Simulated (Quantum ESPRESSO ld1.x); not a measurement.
ld1.x (Quantum ESPRESSO 7.5) input

```
 &input
    zed=94.0,
    iswitch=1,
    rel=2,
    dft='RXC-VWN',
    config='[Ne] 3s2 3p5',
    rel_dist='energy',
    lsmall=.true.,
    prefix='ld1',
    max_out_wfc=37,
    file_charge='ld1.rho',
 /
```

Output (excerpt):

```
     Program LD1 v.7.5 starts

     --------------------------- All-electron run ----------------------------

     dirac relativistic calculation

     atomic number is 94.00
     dft =RXC-VWN   lsd =0 sic =0 latt =0  beta=0.20 tr2=1.0E-14
     Exchange-correlation= RXC-VWN
                           (   3   2   0   0   0   0   0)
     mesh =2145 r(mesh) = 100.35413 a.u. xmin = -8.00 dx = 0.00800
     1 Ry =  13.60569312 eV, c = 137.03599908

     n l j   nl                  e(Ry)          e(Ha)          e(eV)
     Spin orbit split results
     1 0 0.5 1S 1( 2.00)     -9416.6429     -4708.3214   -128119.9530
     2 0 0.5 2S 1( 2.00)     -2175.5149     -1087.7575    -29599.3887
     2 1 0.5 2P 1( 2.00)     -2121.9625     -1060.9813    -28870.7710
     2 1 1.5 2P 1( 4.00)     -1808.3048      -904.1524    -24603.2407
     3 0 0.5 3S 1( 2.00)      -861.8617      -430.9309    -11726.2263
     3 1 0.5 3P 1( 2.00)      -842.1021      -421.0510    -11457.3824
     3 1 1.5 3P 1( 3.00)      -757.6281      -378.8141    -10308.0555
     Averaged results
     1 0     1S 1( 2.00)     -9416.6429     -4708.3214   -128119.9530
     2 0     2S 1( 2.00)     -2175.5149     -1087.7575    -29599.3887
     2 1     2P 1( 6.00)     -1912.8574      -956.4287    -26025.7508
     3 0     3S 1( 2.00)      -861.8617      -430.9309    -11726.2263
     3 1     3P 1( 5.00)      -785.7861      -392.8930    -10691.1644

     final scf error:  3.0E-15 reached in  22 iterations

     Etot =  -44121.899991 Ry,  -22060.949996 Ha, -600309.031284 eV

     Ekin =   57539.713474 Ry,   28769.856737 Ha,  782867.683919 eV
     Encl = -105173.915888 Ry,  -52586.957944 Ha,-1430964.024122 eV
     Eh   =    3837.199482 Ry,    1918.599741 Ha,   52207.758607 eV
     Exc  =    -324.897059 Ry,    -162.448530 Ha,   -4420.449688 eV

     normalization and overlap integrals

     s(1S/1S) =  1.000000  <r> =   0.0133  <r2> =    0.0002  r(max) =   0.0078
     s(2S/2S) =  1.000000  <r> =   0.0544  <r2> =    0.0036  r(max) =   0.0467
     s(2P/2P) =  1.000000  <r> =   0.0440  <r2> =    0.0025  r(max) =   0.0339
     s(2P/2P) =  1.000000  <r> =   0.0541  <r2> =    0.0036  r(max) =   0.0425
     s(3S/3S) =  1.000000  <r> =   0.1346  <r2> =    0.0209  r(max) =   0.1281
     s(3P/3P) =  1.000000  <r> =   0.1253  <r2> =    0.0184  r(max) =   0.1182
     s(3P/3P) =  1.000000  <r> =   0.1408  <r2> =    0.0230  r(max) =   0.1344

     ------------------------ End of All-electron run ------------------------
```

Run on one thread of a shared host, so times are rough (Intel(R) Xeon(R) Processor @ 2.60GHz): 0.56 s of CPU time, 0.72 s wall, 22 iterations on 2145 mesh points.
